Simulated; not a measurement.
Fm4+, configuration [Rn] 5f10.

Calculated with a radial shooting solver on a logarithmic mesh with Libxc functionals: scalar-relativistic Kohn-Sham, B86b exchange with PBE correlation, spin-unpolarised, spherical densities, finite nucleus; Fermi nuclear charge, rms radius 5.89 fm (estimated from 0.836 A^(1/3) + 0.57 fm).

Energy parts (hartree):
total: -34691.4564
kinetic: 42387.3206
electron-nucleus: -89118.6158
Hartree: 12590.4844
exchange-correlation: -550.6456

Orbitals (lengths in bohr, moments of r in powers of bohr; r(max) is where P^2 peaks):
orbital  occ.  eigenvalue (hartree)       <r^4>    r(max)
1s          2             -5241.127   1.239e-07  0.006919
2s          2             -1014.251  0.00001623   0.04225
2p          6             -815.6979  0.00001624   0.03707
3s          2             -264.0634   0.0005707    0.1203
3p          6             -209.9750   0.0007307    0.1253
3d         10             -168.9184   0.0005718    0.1029
4s          2             -71.71853     0.01105    0.2669
4p          6             -54.10950     0.01609    0.2894
4d         10             -38.46525     0.01975    0.2919
4f         14             -22.64726     0.02005    0.2496
5s          2             -17.83318      0.1792    0.5430
5p          6             -12.18012      0.3037    0.6080
5d         10              -6.81065      0.5757    0.6770
5f         10              -1.89532       2.922    0.8129
6s          2              -3.86394       3.940     1.128
6p          6              -2.48400       9.309     1.357
6d          0              -1.29701       37.52     1.819
7s          0              -1.25681       91.44     2.537
7p          0              -0.92706       208.5     3.144

The highest occupied level is 5f at -51.574 eV. The density falls to 0.001 e/bohr^3 at r = 3.16 bohr. Summed over all electrons, <r^2> = 44.52 bohr^2, which gives a Langevin (diamagnetic) susceptibility term of -35.3 x 10^-6 cm^3/mol. For comparison, the ionisation energy in NIST's Atomic Spectra Database is 55 eV (theoretical). In exact Kohn-Sham theory the highest level is minus the ionisation energy, but local and semilocal functionals leave it too shallow, through self-interaction and a potential that decays too fast; potentials with the right tail come closer.

Beside tabulated values, note that spin-unpolarised runs miss the spin-polarisation part of the exchange energy of open shells, and scalar-relativistic runs lack spin-orbit coupling.

Cost: the calculation behind this needed 0.25 s of wall time on one thread (processor not recorded).
